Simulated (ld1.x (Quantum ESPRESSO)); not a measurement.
# Pseudopotential generation for neodymium (Nd): PAW, LDA (PZ), scalar-relativistic.

| Item | Value |
| --- | --- |
| Element | Nd (Z = 60) |
| Generator | ld1.x (Quantum ESPRESSO) 7.5 |
| Type | PAW |
| Functional | LDA (PZ) |
| Relativity | scalar-relativistic |
| Frozen core | [Kr] 4d10 |
| Valence charge | 14 |
| Reference configuration | 4f4 5s2 5p6 5d0 6s1 6p0 (charge +1) |
| Partial waves | 5s (bound): rcut 2.25, rcutus 2.40 bohr; 6s (bound): rcut 2.25, rcutus 2.40 bohr; 5p (bound): rcut 2.80, rcutus 3.30 bohr; 6p (bound, empty): rcut 2.80, rcutus 3.30 bohr; 5d (bound, empty): rcut 1.80, rcutus 2.35 bohr; 5d channel at 2.2 Ry: rcut 1.80, rcutus 2.35 bohr; 4f (bound): rcut 1.30, rcutus 1.65 bohr; 4f channel at 2.9 Ry: rcut 1.30, rcutus 1.65 bohr |
| Local potential | all-electron potential smoothed inside 2.95 bohr (lloc = -1) |
| Core correction | a·sin(br)/r model core, default radius (ld1.x builds one for every PAW set, though the input has nlcc=.false.) |
| Augmentation charge | PSQ, radius 1.05 bohr |

All-electron outer shells of the reference configuration (LDA (PZ), scalar-relativistic, ld1.x):

| shell | level (eV) | outermost node (bohr) | outermost maximum (bohr) |
| --- | --- | --- | --- |
| 4p | -231.42 | 0.32 | 0.59 |
| 4d | -122.54 | 0.29 | 0.62 |
| 5s | -46.62 | 0.72 | 1.32 |
| 5p | -28.19 | 0.77 | 1.50 |
| 6s | -8.45 | 1.76 | 3.51 |
| 4f | -7.92 | – | 0.67 |
| 5d | -7.53 | 0.88 | 2.18 |
| 6p | -5.38 | 2.10 | 4.45 |

Task: Is the overlap operator S = 1 + Σ q|β⟩⟨β| positive definite (Bessel basis up to 400 Ry)?

Result: No: its lowest eigenvalue is -5.038, in the s channel, so the generalised eigenproblem breaks down once the basis is large enough.

Its largest configuration-test error is +3.5 meV (4f4 5s2 5p6 5d0 6s0 6p0). Test run stopped at test 3 of 9 (negative rho).

The ghost test of this file was not conclusive. Its overlap operator is not positive definite in a basis up to 400 Ry (lowest eigenvalue s -5.04, p -0.56), so the file is unfit for use: the generalised eigenproblem breaks down once the basis is large enough, and its test numbers describe a broken file.

Time and hardware: the calculation behind this took 1.5 s on one thread (processor not recorded).
